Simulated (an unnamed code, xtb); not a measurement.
PBE against PBE0 for Cl2H6Si3 (SMILES [SiH3][Si@H](Cl)[SiH2]Cl), multiplicity 1. Each level is taken at its own relaxed geometries (xtb for GFN2-xTB; the unnamed code for the rest; where no basis is named, def2-TZVP; DFT functionals carry a dispersion term only where D3 is named).

The structure compared is the lowest at PBE0 among those that both levels reach and that pass the checks made (modes over 15 cm⁻¹, clear bonding, no singlet with degenerate open orbitals and, where defined, T1 under 0.022 for singlets or 0.03 for open shells and <S²> within 0.1 of the pure value). Its geometry at PBE:

```xyz
11

Si     1.0900    -1.4545     0.8507
Si    -0.8388    -0.4142    -0.0040
Cl    -1.5764    -1.5428    -1.6031
Si    -0.4428     1.7517    -0.8355
Cl     0.3019     2.9114     0.7235
H      0.7627    -2.8527     1.2676
H      1.5873    -0.6849     2.0328
H      2.1486    -1.4851    -0.2043
H     -1.9136    -0.3544     1.0381
H      0.5760     1.7315    -1.9279
H     -1.6950     2.3938    -1.3379
```
Charge 0, spin multiplicity 1.

| quantity | GFN2-xTB | PBE | PBE0 |
|---|---|---|---|
| [SiH3][Si@H](Cl)[SiH2]Cl (C1) above [SiH3][Si@H](Cl)[SiH2]Cl (C1) [another conformation, Cl–Si–Si–Si torsions 178° against 59°] (kcal/mol) | - | 0.5 | (withheld) |
| mean Cl–Si bond (Å) | 2.042 | 2.086 | (withheld) |
| mean Si–H bond (Å) | 1.467 | 1.495 | (withheld) |
| mean Si–Si bond (Å) | 2.331 | 2.353 | (withheld) |
| highest mode (cm⁻¹) | 2259 | 2179 | (withheld) |
| harmonic zero-point energy (kcal/mol) | 32.11 | 33.08 | (withheld) |

Task: Estimate the withheld PBE0 values from the levels shown.

Result: 
- [SiH3][Si@H](Cl)[SiH2]Cl (C1) above [SiH3][Si@H](Cl)[SiH2]Cl (C1) [another conformation, Cl–Si–Si–Si torsions 178° against 59°] (kcal/mol), PBE0: 0.6
- mean Cl–Si bond (Å), PBE0: 2.070
- mean Si–H bond (Å), PBE0: 1.486
- mean Si–Si bond (Å), PBE0: 2.343
- highest mode (cm⁻¹), PBE0: 2244
- harmonic zero-point energy (kcal/mol), PBE0: 34.21

PBE − PBE0: [SiH3][Si@H](Cl)[SiH2]Cl (C1) above [SiH3][Si@H](Cl)[SiH2]Cl (C1) [another conformation, Cl–Si–Si–Si torsions 178° against 59°] (kcal/mol) 0.0; mean Cl–Si bond (Å) +0.016; mean Si–H bond (Å) +0.010; mean Si–Si bond (Å) +0.010; highest mode (cm⁻¹) -65; harmonic zero-point energy (kcal/mol) -1.13.

A dash: that level gave no like point that passes the checks.

Energy differences are electronic, without zero-point terms. The ab initio and DFT runs are restricted. Only some starts were tried; other isomers or loose complexes may lie lower. Modes are matched by rank, not by symmetry. 

PBE0 is itself an approximate functional, so these are differences between two approximations. Differences are taken before rounding.
Bonds are judged by distance (1.2 times the sum of covalent radii, 1.32 for bridging hydrogen, 1.5 where pieces are held stiffly; atoms across a flat four-ring of two O, N, S or halogen bridges, and doubly bridged s-block atoms, are not joined).
